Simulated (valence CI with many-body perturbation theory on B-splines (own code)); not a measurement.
**Questions on Hs LXXVI**

Method: configuration interaction combined with many-body perturbation theory (CI+MBPT): five valence electrons over a frozen Dirac-Fock core [Ar] 3d10, radial functions for each j: 11 s, 11 p, 10 d, 8 f, 5 g, 2 h, with the one-electron correlation potential Σ1 (screened to all orders), the two-electron term Σ2, the three-electron term Σ3, Breit, model QED; selected single and double excitations, second order for the rest, scaled by the run's own slope (own B-spline code, finite nucleus).

No measured spectrum was set against this ion. As an estimate, large intervals hold to a few tenths of a per cent, small ones and those within an open d or f shell to about a per cent. Among the levels kept, up to 2200 cm⁻¹ of a level comes from second order outside the variational space, and about a tenth of that is noise between levels of different J, which matters for small intervals.

Levels are named by their leading jj configuration (3d3/2^4 stands for four electrons in 3d with j = 3/2), which in mixed levels can hold well under half, so a name can repeat and another be missing.

Rates and lifetimes use the calculated energies. Strong lines usually hold to 10 to 20 %, long lifetimes can be off by a factor of two.

Problem. What is the ground level?

Solution. (4s^2 4p1/2^2 4p3/2) J=3/2, composition 49 % 4s2 4p3 2P° + 28 % 4s2 4p3 2D° + 23 % 4s2 4p3 4S°, g = 1.327.

Problem. What is the ionisation energy?

Solution. 5977.6 eV; NIST lists 5980 ± 100 eV (theoretical).

Problem. Name the longest-lived excited levels whose lifetime is computed, and their main decay.

Solution. (4s^2 4p1/2 4p3/2 4d5/2) J=9/2 at 1186.0 eV lives 1.04 ns, mostly by E2 to (4s^2 4p1/2^2 4d5/2) J=5/2; (4s^2 4p1/2 4p3/2^2) J=1/2 at 774.5 eV lives 389 ps, mostly by M1 to (4s^2 4p1/2^2 4p3/2) J=3/2; (4s^2 4p1/2 4p3/2^2) J=3/2 at 754.1 eV lives 262 ps, mostly by M1 to (4s^2 4p1/2^2 4p3/2) J=3/2.

Problem. Among levels below 2049.9 eV, which E1 lines absorb most strongly from the ground level?

Solution. to (4s^2 4p1/2 4p3/2 4d3/2) J=5/2 at 1.160 nm, f = 0.935; to (4s^2 4p1/2 4p3/2 4d3/2) J=3/2 at 1.155 nm, f = 0.923; to (4s 4p1/2^2 4p3/2^2) J=3/2 at 1.261 nm, f = 0.387.

Problem. Where does the other parity begin?

Solution. At (4s^2 4p1/2^2 4d3/2) J=3/2, 282.6 eV.

Problem. How well does LS coupling describe the low levels?

Solution. Among the lowest 20 levels the leading LS term, summed over configurations, holds 55 % on average. For single configurations the figures are 54 % in LS and 97 % in jj coupling. Terms mix most in the J = 5/2 level at 437.9 eV, where the leading one holds 36 %.

Run time: the run behind this took 9.1 min (wall time) on one thread of Arm Neoverse N1. The host was shared with other jobs.
